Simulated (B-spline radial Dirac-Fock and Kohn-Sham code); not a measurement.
# EELS cross sections of the Pu N1 edge

System: atomic plutonium in the configuration [Rn] 5f6 7s2. Model: the first Born approximation with generalised oscillator strengths from a Dirac-Hartree-Slater potential (longitudinal and transverse terms; continuum final states only, so no white lines or fine structure). Program: a B-spline atomic structure program. The edge is taken at 1559.0 eV (tabulated value).

Input of the calculation (task.json; shells as n, l, electrons):

```json
{"items": [{
  "Z": 94,
  "q": 0,
  "cfg": [[1, 0, 2], [2, 0, 2], [2, 1, 6], [3, 0, 2], [3, 1, 6], [3, 2, 10], [4, 0, 2], [4, 1, 6], [4, 2, 10], [4, 3, 14], [5, 0, 2], [5, 1, 6], [5, 2, 10], [5, 3, 6], [6, 0, 2], [6, 1, 6], [7, 0, 2]],
  "A": 244,
  "rrms": 5.8948,
  "do": "eels",
  "beams": [[60, 5], [80, 5], [80, 10], [80, 20], [80, 100], [100, 5], [100, 10], [100, 20], [100, 50], [120, 20], [200, 5], [200, 20], [200, 100], [300, 5]],
  "edges": {"N1": 1559.0}
}]}
```

Run with: `python xray2_run.py task.json out`

Generalised oscillator strength df/dE of the whole subshell in 10⁻³ per eV, against momentum transfer:

```
q (1/a₀)  1 eV above  40 eV above  80 eV above  150 eV above
  0.0400       0.239        0.224        0.218         0.209
  0.0527       0.239        0.224        0.218         0.209
  0.0695       0.239        0.224        0.218         0.209
  0.0916       0.239        0.224        0.218         0.209
   0.121       0.239        0.224        0.218         0.209
   0.159       0.240        0.224        0.218         0.209
   0.210       0.240        0.224        0.218         0.209
   0.277       0.240        0.225        0.218         0.209
   0.365       0.240        0.225        0.218         0.209
   0.481       0.241        0.225        0.219         0.210
   0.634       0.242        0.226        0.219         0.210
   0.836       0.244        0.227        0.220         0.212
    1.10       0.247        0.229        0.222         0.214
    1.45       0.252        0.232        0.226         0.217
    1.91       0.258        0.238        0.232         0.224
    2.52       0.266        0.247        0.242         0.236
    3.33       0.272        0.261        0.260         0.257
    4.39       0.273        0.279        0.285         0.295
    5.78       0.278        0.296        0.316         0.356
    7.62       0.314        0.309        0.344         0.425
    10.0       0.327        0.303        0.335         0.425
    13.2       0.177        0.206        0.221         0.269
    17.5      0.0240       0.0562       0.0597        0.0702
    23.0    0.000543      0.00197      0.00215       0.00260
    30.3    0.000786      0.00170      0.00172       0.00176
    40.0    0.000319     0.000573     0.000591      0.000622
```

As q goes to zero the values tend to the optical oscillator strength. At 150 eV above the edge the largest value on this grid is at q = 10.0 per a₀; a free electron at rest would take up the loss of 1709 eV at q = 11.2 per a₀, where the Bethe ridge forms once the loss is well above the edge energy.
